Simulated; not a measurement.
Reactions of `C[Se][BH][AlH2]`.

Calculated with an electronic-structure code (gas phase, PBE0-D4/def2-TZVP geometries, no zero-point term in ΔE). CCSD(T)/CBS is the MP2 limit (def2-TZVPP, def2-QZVPP) plus CCSD(T) − MP2 in def2-TZVPP, frozen cores. This one scheme is used for every species. For Ga, Se outer-core shells are correlated without core-valence functions, which leaves a few kJ/mol of doubt a bond. Scalar relativity is left out up to krypton. Each species was taken in one conformer, which may not be the lowest. Close contacts that the SMILES don't draw, and that count in the energies: Al···F 2.14 Å in `FC[BH][AlH2]`; Al···F 2.08 Å in `C=C(F)[SiH2][O][AlH2]`.

Order these by ΔE at CCSD(T)/CBS, lowest first. (An estimate is asked.)
A. `C[Se][BH][AlH2]` + `FBF` → `C[Se]B(F)F` + `[BH2][AlH2]`
B. `C[Se][BH][AlH2]` + `C=C(F)[SiH2]O` → `C=C(F)[SiH2][O][AlH2]` + `B[Se]C`
C. `C[Se][BH][AlH2]` + `CF` → `FC[BH][AlH2]` + `C[SeH]`
D. `C[Se][BH][AlH2]` + `O[SiH3]` → `C[Se][SiH2]O` + `[BH2][AlH2]`
E. `C[Se][BH][AlH2]` + `C1=COCC1` → `[AlH2][CH]1C=COC1` + `B[Se]C`
F. `C[Se][BH][AlH2]` + `N[Si]1(Cl)CO1` → `[AlH2][NH][Si]1(Cl)CO1` + `B[Se]C`
G. `C[Se][BH][AlH2]` + `C=CCO` → `C=CC[O][AlH2]` + `B[Se]C`
H. `C[Se][BH][AlH2]` + `[OH][GaH2]` → `[AlH2][O][GaH2]` + `B[Se]C`

B (-2.11 eV), H (-1.77 eV), G (-1.60 eV), F (-1.29 eV), E (-0.15 eV), D (+0.51 eV), A (+0.66 eV), C (+0.98 eV).

Largest T1 diagnostic: 0.015, for `[OH][GaH2]`.

Wall-clock times of runs on species here (4 to 13 atoms): PBE0-D4/def2-TZVPP single point (20 runs), 0.55 to 4.7 s each; PBE0-D4/def2-TZVP vibrational analysis (12 runs), 7.5 s to 3.3 min each. They ran on 2 to 4 threads of various AMD EPYC, Arm Neoverse and Intel Xeon processors (where recorded). Some hosts were shared, and the program was a development build.
